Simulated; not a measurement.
All-electron atom: Pa3+ in [Rn] 5f2. All-electron calculation, Dirac Kohn-Sham, exchange-only PBE, spin-unpolarised, spherical densities, finite nucleus; open shells fill j = l - 1/2 first; Fermi nuclear charge, rms radius 5.6995 fm. Program: a radial shooting solver on a logarithmic mesh with Libxc functionals.

Normalised radial functions P(r) = r R(r) (large component), r in bohr:

r,6p1/2,6p3/2
0.00208,0.0200,0.0043
0.002796,0.0270,0.0073
0.003759,0.0368,0.0122
0.005054,0.0503,0.0201
0.006795,0.0686,0.0324
0.009063,0.0915,0.0500
0.01219,0.1197,0.0750
0.01638,0.1486,0.1061
0.02203,0.1687,0.1379
0.02961,0.1630,0.1570
0.03982,0.1100,0.1412
0.05353,-0.0018,0.0676
0.07197,-0.1460,-0.0625
0.09676,-0.2352,-0.1898
0.1291,-0.1604,-0.2005
0.1735,0.0948,-0.0200
0.2333,0.3201,0.2386
0.3136,0.2124,0.2772
0.4217,-0.2165,-0.0452
0.5669,-0.4952,-0.4156
0.7622,-0.2022,-0.3481
1.025,0.4602,0.1978
1.378,0.8933,0.7364
1.838,0.8224,0.8499
2.471,0.4613,0.5812
3.322,0.1588,0.2481
4.466,0.0303,0.0611
6.004,0.0026,0.0073

6p1/2: eigenvalue -49.142 eV, 4 radial nodes at r = 0.0533, 0.158, 0.368, 0.839 bohr, <r> = 1.68 bohr, 90 % of the charge inside 2.41 bohr. 6p3/2: eigenvalue -40.772 eV, 4 radial nodes at r = 0.0631, 0.177, 0.409, 0.934 bohr, <r> = 1.90 bohr, 90 % of the charge inside 2.72 bohr.

Time and hardware: the run behind this took 0.2 s on one thread (processor not recorded).
